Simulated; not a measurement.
Reactions of C8H4N2 (`N#Cc1cccc(C#N)c1`).

Program: an electronic-structure code. Geometries: PBE0-D4/def2-TZVP. ΔE: electronic, gas phase. CBS: MP2 limit from def2 TZ/QZ plus the TZ coupled-cluster correction, frozen cores. This one scheme is used for every species, atoms too. For atomizations the MP2-based limit and the directly extrapolated one differ by several kJ/mol either way, and by 10 to 25 for some Ge, Se and Sn compounds, so smaller differences from it don't rank the levels. DFT in def2-TZVPP. B3LYP here is the variant with VWN-RPA as its local correlation; programs differ in this. Open shells (•) are unrestricted, without spin–orbit coupling. Spin–orbit coupling would lower the free atoms: a little for C. One conformer a species, not always the lowest.

```csv
reaction,B3LYP-D4 (eV),r2SCAN-D4 (eV),B2PLYP (eV),MP2/CBS(def2) (eV),CCSD(T)/CBS(def2) (eV)
`N#Cc1cccc(C#N)c1` + `OCF` → `N#COCF` + `N#Cc1ccccc1`,0.85,0.83,0.86,0.99,0.92
`N#Cc1cccc(C#N)c1` + H₂O → `N#CO` + `N#Cc1ccccc1`,0.74,0.71,0.75,0.95,0.86
`N#Cc1cccc(C#N)c1` + fluoromethane → `N#CCF` + `N#Cc1ccccc1`,0.20,0.19,0.18,0.23,0.18
`N#Cc1cccc(C#N)c1` + `C[SiH](N)N` → `C[SiH](N)NC#N` + `N#Cc1ccccc1`,0.11,0.10,0.15,0.23,0.19
`N#Cc1cccc(C#N)c1` → 8 C• + 4 H• + 2 N•,76.79,76.88,76.20,79.25,76.06
`N#Cc1cccc(C#N)c1` + H₂ → `N#Cc1ccccc1` + `C#N`,-0.26,-0.21,-0.32,-0.25,-0.34
```

Largest T1 diagnostic: 0.014, for `N#CO`.

Wall times of runs on species here: PBE0-D4/def2-TZVP vibrational analysis (10 runs), 0.15 s to 3.2 min each. They ran on 2 to 4 threads of AMD EPYC 7R13 or Arm Neoverse V2 (where recorded), plus one NVIDIA H100 GPU for 2 of the runs. Some shared hosts and GPUs; development build.
